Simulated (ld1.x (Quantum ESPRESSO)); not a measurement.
**Logarithmic derivatives: V (Z = 23), PAW**

ld1.x (Quantum ESPRESSO) 7.5 input, shortened:

```
&input
   title='V', zed=23., rel=1, dft='PZ', iswitch=3,
   config='[Ar] 3d3 4s1 4p1 4f-2'
 /
 &inputp
   pseudotype=3, lpaw=.true., tm=.true., lloc=-1, rcloc=1.25,
   nlcc=.false.,
   which_augfun='BESSEL', rmatch_augfun=0.60
 /
7
3S  1  0   2.00   0.00  1.40  1.90  0.0
4S  2  0   1.00   0.00  1.40  1.90  0.0
3P  2  1   6.00   0.00  1.45  1.60  0.0
4P  3  1   1.00   0.00  1.45  1.60  0.0
3D  3  2   3.00   0.00  0.80  1.05  0.0
3D  3  2   0.00  -0.15  0.80  1.05  0.0
4F  4  3  -2.00   0.35  1.15  1.45  0.0
 &test
   configts(1)='3s2 3p6 3d3 4s1 4p1'
 /
```

The phase is arctan(r·u′/u) with u = r·R(r), unwrapped; energies in Ry, scanned from -7 to 5 Ry. A pole is an energy at which the radial function vanishes at the test radius. The pseudo phase is shifted by a multiple of π to meet the all-electron one at the reference energy, and phase errors are pseudo minus all-electron; the curves can meet again beyond the range given. Levels narrower than the energy grid can be missing from the lists of poles.

Q: For each channel, where are the poles, and over which energies does the pseudopotential scatter like the atom?

A:

```tsv
channel	radius (bohr)	reference energy (Ry)	poles, all-electron	poles, pseudo	unbroken range about the reference energy with phases within 0.05 rad	phase error 1 Ry above the reference energy (rad)
s	2.06	-0.42	-5.09	-5.09	the whole range	-0.001
p	2.06	-0.16	-3.08	-5.65, -3.08	-5.4 to 1.5	-0.007
d	2.06	-0.49	0.11	0.11	the whole range	-0.000
f	2.06	0.35	none	none	the whole range	+0.000
```

The ghost test of this file was not conclusive. Its overlap operator is not positive definite in a basis up to 400 Ry (lowest eigenvalue s -0.04, p -1.10), so the file is unfit for use: the generalised eigenproblem breaks down once the basis is large enough, and its test numbers describe a broken file.

Phases in the d channel:

```csv
E (Ry),all-electron,pseudo
-7.00,1.385,1.385
-6.48,1.377,1.377
-5.96,1.369,1.369
-5.44,1.359,1.359
-4.92,1.347,1.347
-4.40,1.333,1.333
-3.88,1.315,1.315
-3.36,1.293,1.293
-2.84,1.263,1.263
-2.32,1.218,1.218
-1.80,1.141,1.141
-1.28,0.961,0.961
-0.76,0.102,0.102
-0.24,-1.343,-1.343
0.28,-1.633,-1.633
0.80,-1.759,-1.759
1.32,-1.859,-1.860
1.84,-1.976,-1.977
2.36,-2.155,-2.158
2.88,-2.502,-2.508
3.40,-3.193,-3.206
3.92,-3.893,-3.902
4.44,-4.243,-4.247
4.96,-4.415,-4.418
```

The calculation behind this took 1.5 s on one thread (processor not recorded).
